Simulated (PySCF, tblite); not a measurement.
Isomers of [C6H7NO]+ (charge +1 and doublet state). All values are computed: GFN2-xTB (tblite) harmonic vibrations without scaling, gas phase. The method is semi-empirical: single wavenumbers can be off by several per cent or more. One conformer each. Open shells enter through the occupations alone, without spin polarisation, and single modes of such species can be off by tens of per cent.

Electronic energies: B3LYP/pcH-1 single points on the GFN2-xTB geometries (PySCF, gas phase).

```csv
SMILES,"electronic energy, lowest = 0 (kJ/mol)"
[CH2+][C](C#N)C(=O)CC,128.9
C/N=C\[C+]1[CH]C=CO1,0.0
[CH2+][C](C#N)/C=C\CO,152.2
```

Task: How do GFN2-xTB zero-point energies change the relative energies?

Result: 
```
               SMILES  ZPE (kJ/mol)  of it from modes above 1550 cm⁻¹  electronic (kJ/mol)  with ZPE, lowest = 0 (kJ/mol)  lowest mode (cm⁻¹)  rings
 C/N=C\[C+]1[CH]C=CO1         297.6                             137.3                  0.0                            0.0                  88      1
[CH2+][C](C#N)C(=O)CC         289.1                             160.2                128.9                          120.3                  29      0
[CH2+][C](C#N)/C=C\CO         287.3                             141.0                152.2                          141.9                  17      0
```

The zero-point energies span 10.3 kJ/mol, from `[CH2+][C](C#N)/C=C\CO` to `C/N=C\[C+]1[CH]C=CO1`. The order is unchanged.

Task: And how do the electronic energies of GFN2-xTB itself compare?

Result: `C/N=C\[C+]1[CH]C=CO1` 0.0; `[CH2+][C](C#N)C(=O)CC` 238.7; `[CH2+][C](C#N)/C=C\CO` 265.4 kJ/mol, lowest = 0. Against the energies above, taken from the same isomer `C/N=C\[C+]1[CH]C=CO1`, the largest difference is 113.2 kJ/mol.

Wall times with 15 atoms in the input: PySCF (3 runs), 63 to 92 s each. They ran on one thread of Arm Neoverse V1 or Intel Xeon Platinum 8581C. The hosts were shared with other jobs, which can slow a run.
